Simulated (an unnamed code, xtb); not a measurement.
## C4H5BO: which of two structures lies lower

We compare a, `BCC#CC=O`, a singlet, with b, a singlet given by its coordinates. Both are isolated molecules in the gas phase, relaxed with PBE0-D3(BJ)/def2-SVP; the shapes shown needn't be the lowest conformers.

a (Å):

| atom | x (Å) | y (Å) | z (Å) |
| --- | --- | --- | --- |
| C | 1.8882 | 1.4433 | -0.8468 |
| C | 1.5424 | 0.2627 | -0.0877 |
| C | 1.2767 | -0.7483 | 0.5346 |
| C | 0.9085 | -1.9407 | 1.2603 |
| B | 2.1005 | 1.2698 | -2.3932 |
| O | 1.6780 | -2.6345 | 1.8776 |
| H | 2.5184 | 2.2194 | -3.0118 |
| H | 1.8213 | 0.2467 | -2.9668 |
| H | 2.7636 | 1.9605 | -0.4125 |
| H | 1.0744 | 2.1985 | -0.7879 |
| H | -0.1813 | -2.1858 | 1.2083 |

b (Å):

```json
{"atom": "C", "x (Å)": "0.3418", "y (Å)": "0.2259", "z (Å)": "-0.5668"}
{"atom": "C", "x (Å)": "0.4364", "y (Å)": "-0.2724", "z (Å)": "0.7317"}
{"atom": "C", "x (Å)": "1.3365", "y (Å)": "-0.6446", "z (Å)": "1.5265"}
{"atom": "C", "x (Å)": "0.1730", "y (Å)": "1.6935", "z (Å)": "-0.7791"}
{"atom": "B", "x (Å)": "1.9761", "y (Å)": "-0.1849", "z (Å)": "-0.0461"}
{"atom": "O", "x (Å)": "-0.2392", "y (Å)": "2.1668", "z (Å)": "-1.8013"}
{"atom": "H", "x (Å)": "2.3537", "y (Å)": "-1.1476", "z (Å)": "-0.6697"}
{"atom": "H", "x (Å)": "2.6247", "y (Å)": "0.8301", "z (Å)": "0.0796"}
{"atom": "H", "x (Å)": "-0.0581", "y (Å)": "-0.4158", "z (Å)": "-1.3587"}
{"atom": "H", "x (Å)": "1.6924", "y (Å)": "-0.9994", "z (Å)": "2.4827"}
{"atom": "H", "x (Å)": "0.4849", "y (Å)": "2.3236", "z (Å)": "0.0911"}
```

Close contacts (Å): C1–C2 1.39, C1–C4 1.49, C1–B5 1.76, C2–C3 1.26, C2–B5 1.73, C3–B5 1.76, C4–O6 1.20, C1–H9 1.09, C3–H10 1.08, C4–H11 1.12, B5–H7 1.21, B5–H8 1.21.

Question: Estimate E(b) − E(a) at the level CCSD(T)/def2-SVP + ΔMP2/def2-TZVPP.

Answer: Too close to call at this level: CCSD(T)/def2-SVP + ΔMP2/def2-TZVPP gives E(b) − E(a) = −0.016 eV.

How the difference moves with the method:

```json
{"level": "PBE0-D3(BJ)/def2-SVP", "geometry": "PBE0-D3(BJ)/def2-SVP", "E(b) − E(a) (eV)": "−0.167", "departure from the last row (eV)": "−0.151", "job, with rough time for the two": "optimisation, 2.1 min"}
{"level": "HF/def2-SVP", "geometry": "PBE0-D3(BJ)/def2-SVP", "E(b) − E(a) (eV)": "+0.676", "departure from the last row (eV)": "+0.692", "job, with rough time for the two": "part of the CCSD(T) run"}
{"level": "MP2/def2-SVP", "geometry": "PBE0-D3(BJ)/def2-SVP", "E(b) − E(a) (eV)": "−0.104", "departure from the last row (eV)": "−0.088", "job, with rough time for the two": "part of the CCSD(T) run"}
{"level": "CCSD(T)/def2-SVP", "geometry": "PBE0-D3(BJ)/def2-SVP", "E(b) − E(a) (eV)": "−0.004", "departure from the last row (eV)": "+0.012", "job, with rough time for the two": "single point"}
{"level": "CCSD(T)/def2-SVP + ΔMP2/def2-TZVPP", "geometry": "PBE0-D3(BJ)/def2-SVP", "E(b) − E(a) (eV)": "−0.016", "departure from the last row (eV)": "", "job, with rough time for the two": "single point, 41 s"}
```

The largest departure from CCSD(T)/def2-SVP + ΔMP2/def2-TZVPP is that of HF/def2-SVP, 0.692 eV. Levels run at GFN2-xTB geometries aren't shown. The last row adds to CCSD(T) the change of the MP2 difference between the two basis sets, here −0.012 eV.

With harmonic frequencies from PBE0-D3(BJ)/def2-SVP (ideal gas, rigid rotor, one conformer each, 298.15 K, 1 atm): on the last row, ΔE + ΔZPE = +0.039 eV. A mode under 50 cm⁻¹ makes harmonic enthalpies and free energies unreliable, so none is given.

The correlated steps freeze 6 core orbitals. Codes used: unnamed code; the last row on 2 threads of Intel(R) Xeon(R) Platinum 8259CL CPU @ 2.50GHz (Skylake/Cascade Lake) on a shared host.
